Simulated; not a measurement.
Reactions of `[CH3][GeH2][Br]`.

Isolated molecules relaxed with PBE0-D4/def2-TZVP; ΔE leaves out vibrations. CCSD(T)/CBS adds triple-zeta CCSD(T) − MP2 to the extrapolated MP2 energy (def2 sets, frozen cores). This one scheme is used for every species, atoms too. Open shells (•) are unrestricted, without spin–orbit coupling. Spin–orbit coupling would lower the free atoms: a little for C; clearly for Br, Ge. Elements past krypton have def2 core potentials. Bonds to Br, Ge, Se, Te are less sure, by a few kJ/mol each and by 10 to 20 or more in all where they break to atoms, as the def2 sets lack core-valence functions. Scalar relativity is left out up to krypton. Each species was taken in one conformer, which may not be the lowest.

Q: Order these by ΔE at CCSD(T)/CBS, lowest first. (Estimate.)
A. `[CH3][GeH2][Br]` → CH₄ + `[GeH][Br]`
B. `[CH3][GeH2][Br]` + H₂Te → `[CH3][GeH2][TeH]` + HBr
C. `[CH3][GeH2][Br]` → `CBr` + `[GeH2]`
D. `[CH3][GeH2][Br]` + H₂Se → `[CH3][GeH2][SeH]` + HBr
E. `[CH3][GeH2][Br]` → Br• + `[CH3][GeH2]`•
F. `[CH3][GeH2][Br]` → Br• + C• + Ge• + 5 H•
G. `[CH3][GeH2][Br]` → `[CH2]` (triplet) + `[GeH3][Br]`
H. `[CH3][GeH2][Br]` + CH₃OH → `C[O][GeH2][CH3]` + HBr

A: B (+3.9 kcal/mol), D (+6.2 kcal/mol), H (+13.7 kcal/mol), A (+24.4 kcal/mol), C (+72.8 kcal/mol), E (+93.9 kcal/mol), G (+114.0 kcal/mol), F (+602.7 kcal/mol).

Largest T1 diagnostic: 0.012, for `[GeH2]`.

Wall times of runs on species here (2 to 12 atoms): PBE0-D4/def2-TZVP relaxation (15 runs), 0.85 to 20 s each; PBE0-D4/def2-TZVP vibrational analysis (15 runs), 1.5 s to 1.9 min each. They ran on 2 to 4 threads of various AMD EPYC, Arm Neoverse and Intel Xeon processors (where recorded). Some hosts were shared with other jobs. The program was a development build.
